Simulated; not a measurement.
Reactions of `CC(F)C(F)(F)F`.

Isolated molecules relaxed with PBE0-D4/def2-TZVP; ΔE leaves out vibrations. CCSD(T)/CBS adds triple-zeta CCSD(T) − MP2 to the extrapolated MP2 energy (def2 sets, frozen cores). This one scheme is used for every species, atoms too. For atomizations the MP2-based limit and the directly extrapolated one differ by several kJ/mol either way, and by 10 to 25 for some Ge, Se and Sn compounds, so smaller differences from it don't rank the levels. DFT in def2-TZVPP. Open shells (•) are unrestricted, without spin–orbit coupling. Spin–orbit coupling would lower the free atoms: a little for C, F. def2 core potentials past Kr. For Ge, In outer-core shells are correlated without core-valence functions, so the limit isn't a true one: a few kJ/mol of doubt a bond, and 10 to 20 or more in all where bonds break to atoms. Scalar relativity is left out up to krypton. One conformer a species, not always the lowest. Close contacts that the SMILES don't draw, and that count in the energies: In···F 2.49 Å in `CC(F)[SiH2][CH2][InH2]`.

```tsv
reaction	B2PLYP (eV)	HF/CBS(def2) (eV)	CCSD(T)/CBS(def2) (eV)
`CC(F)C(F)(F)F` + `CF` → `CC(F)C(F)(F)CF` + H–F	-0.04	0.13	-0.19
`CC(F)C(F)(F)F` → 3 C• + 4 F• + 4 H•	45.47	32.80	45.98
`CC(F)C(F)(F)F` + `COB(O)OC` → `COB(OC)OC` + `FCC(F)(F)F`	0.74	0.65	0.79
`CC(F)C(F)(F)F` + H₂ → `CC(F)C(F)F` + H–F	-0.50	-0.49	-0.55
`CC(F)C(F)(F)F` → `CC(F)F` + `F[C]F`	2.66	2.42	2.76
`CC(F)C(F)(F)F` + `F[SiH3]` → `CC(F)[SiH2]F` + `FC(F)F`	-0.01	0.09	0.03
`CC(F)C(F)(F)F` + `[SiH3][CH2][InH2]` → `CC(F)[SiH2][CH2][InH2]` + `FC(F)F`	-0.29	-0.12	-0.37
`CC(F)C(F)(F)F` + HCl → `FC(Cl)C(F)(F)F` + CH₄	0.41	0.51	0.46
`CC(F)C(F)(F)F` + H₂ → `CCC(F)(F)F` + H–F	-1.10	-1.13	-1.17
`CC(F)C(F)(F)F` + `[OH][Ge]([OH])([F])[Cl]` → `C[O][Ge]([OH])([F])[Cl]` + `FCC(F)(F)F`	0.74	0.66	0.79
```

Largest T1 diagnostic: 0.017, for `F[C]F`.

Wall times of runs on species here (2 to 16 atoms): PBE0-D4/def2-TZVPP single point (22 runs), 0.05 to 12 s each on 2 to 4 threads, plus one NVIDIA H100 GPU for 3 of the runs; PBE0-D4/def2-TZVP vibrational analysis (18 runs), 0.15 s to 3.6 min each on 2 to 4 threads, plus one NVIDIA H100 GPU for 3 of the runs. They ran on various AMD EPYC, Arm Neoverse and Intel Xeon processors (where recorded). Some hosts and some GPUs were shared, and the program was a development build.
